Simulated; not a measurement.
Reactions of GeH₆O₄Si (`[OH][GeH2][O][SiH](O)O`).

Computed with an electronic-structure code on PBE0-D4/def2-TZVP structures; ΔE is electronic, products minus reactants. CCSD(T)/CBS adds triple-zeta CCSD(T) − MP2 to the extrapolated MP2 energy (def2 sets, frozen cores). This one scheme is used for every species, atoms too. DFT in def2-TZVPP. No spin–orbit coupling; open shells (•) take unrestricted orbitals. Spin–orbit coupling would lower the free atoms: a little for O, Si; clearly for Ge. def2 core potentials past Kr. Bonds to Br, Ge, I, Se are less sure, by a few kJ/mol each and by 10 to 20 or more in all where they break to atoms, as the def2 sets lack core-valence functions. Scalar relativity is left out up to krypton. One conformer a species, not always the lowest.

```csv
reaction,CCSD(T)/CBS(def2) (kJ/mol)
`[OH][GeH2][O][SiH](O)O` + `SS` → `[OH][GeH2][S]S` + `O[SiH](O)O`,?
`[OH][GeH2][O][SiH](O)O` + H₂ → `[OH][GeH3]` + `O[SiH](O)O`,50
`[OH][GeH2][O][SiH](O)O` + HBr → `[OH][GeH2][Br]` + `O[SiH](O)O`,-24
`[OH][GeH2][O][SiH](O)O` + H₂ → `O[SiH2][O][GeH2][OH]` + H₂O,109
`[OH][GeH2][O][SiH](O)O` + `C[SeH]` → `C[Se][GeH2][OH]` + `O[SiH](O)O`,-3
`[OH][GeH2][O][SiH](O)O` → Ge• + 6 H• + 4 O• + Si•,4529
`[OH][GeH2][O][SiH](O)O` → `[OH][GeH]` + `O[SiH](O)O`,166
`[OH][GeH2][O][SiH](O)O` + `C[SiH](F)F` → `O[SiH](O)[SiH](F)F` + `C[O][GeH2][OH]`,?
`[OH][GeH2][O][SiH](O)O` + `S[SiH2]Cl` → `O[SiH](O)S[SiH2]Cl` + `[OH][GeH2][OH]`,72
`[OH][GeH2][O][SiH](O)O` + HI → `[OH][GeH2][I]` + `O[SiH](O)O`,?
```

(1) Fill in the missing values. (Estimate.)

Largest T1 diagnostic: 0.016, for `[OH][GeH]`.

Results:

(1) The program gave: `[OH][GeH2][O][SiH](O)O` + `SS` → `[OH][GeH2][S]S` + `O[SiH](O)O`: +8.0 kJ/mol; `[OH][GeH2][O][SiH](O)O` + `C[SiH](F)F` → `O[SiH](O)[SiH](F)F` + `C[O][GeH2][OH]`: +293.7 kJ/mol; `[OH][GeH2][O][SiH](O)O` + HI → `[OH][GeH2][I]` + `O[SiH](O)O`: -25.1 kJ/mol.

Wall-clock times of runs on species here (2 to 12 atoms): PBE0-D4/def2-TZVPP single point (21 runs), 0.05 to 15 s each on 2 to 4 threads, plus one NVIDIA H100 GPU for one of the runs; PBE0-D4/def2-TZVP vibrational analysis (17 runs), 0.15 s to 2.5 min each on 2 to 4 threads, plus one NVIDIA H100 GPU for one of the runs. They ran on various AMD EPYC, Arm Neoverse and Intel Xeon processors (where recorded). Some hosts and some GPUs were shared, and the program was a development build.
